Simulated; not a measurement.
Reactions of C3H7ClSi (`CC(Cl)=C[SiH3]`).

Isolated molecules relaxed with PBE0-D4/def2-TZVP; ΔE leaves out vibrations. CCSD(T)/CBS is the MP2 limit (def2-TZVPP, def2-QZVPP) plus CCSD(T) − MP2 in def2-TZVPP, frozen cores. This one scheme is used for every species. Double bonds are as drawn, so ΔE can hold a change between cis and trans. def2 core potentials past Kr. For In, Se outer-core shells are correlated without core-valence functions, which leaves a few kJ/mol of doubt a bond. Scalar relativity is left out up to krypton. One conformer a species, not always the lowest.

```csv
reaction,CCSD(T)/CBS(def2) (eV)
`C/C(Cl)=C\[SiH3]` + `CO[SiH](O)O` → `CO[SiH](O)O[SiH3]` + `C=C(C)Cl`,-1.07
`C/C(Cl)=C\[SiH3]` + `[SiH3]Cl` → `[SiH3][SiH2]Cl` + `C=C(C)Cl`,?
`C/C(Cl)=C\[SiH3]` + `N[SiH2][SeH]` → `N[SiH2][Se][SiH3]` + `C=C(C)Cl`,-0.70
`C/C(Cl)=C\[SiH3]` → `C=C(C)Cl` + `[SiH2]`,2.45
`C/C(Cl)=C\[SiH3]` + H₂O → `O/C(Cl)=C/[SiH3]` + CH₄,0.27
`C/C(Cl)=C\[SiH3]` + `[NH2][InH][OH]` → `[OH][InH][NH][SiH3]` + `C=C(C)Cl`,?
`C/C(Cl)=C\[SiH3]` + NH₃ → `C/C(N)=C\[SiH3]` + HCl,-0.13
```

Problem. Fill in the missing values. (An estimate is asked.)

Solution. The program gave: `C/C(Cl)=C\[SiH3]` + `[SiH3]Cl` → `[SiH3][SiH2]Cl` + `C=C(C)Cl`: 0.00 eV; `C/C(Cl)=C\[SiH3]` + `[NH2][InH][OH]` → `[OH][InH][NH][SiH3]` + `C=C(C)Cl`: -0.63 eV.

Largest T1 diagnostic: 0.016, for `[NH2][InH][OH]`.

Wall times of runs on species here (2 to 14 atoms): PBE0-D4/def2-TZVPP single point (17 runs), 0.2 to 4.7 s each on 2 to 4 threads, plus one NVIDIA H100 GPU for one of the runs; PBE0-D4/def2-TZVP vibrational analysis (14 runs), 0.8 s to 4.8 min each on 2 to 4 threads. They ran on various AMD EPYC, Arm Neoverse and Intel Xeon processors (where recorded). Some hosts and some GPUs were shared, so the times are rough. The program was a development build.
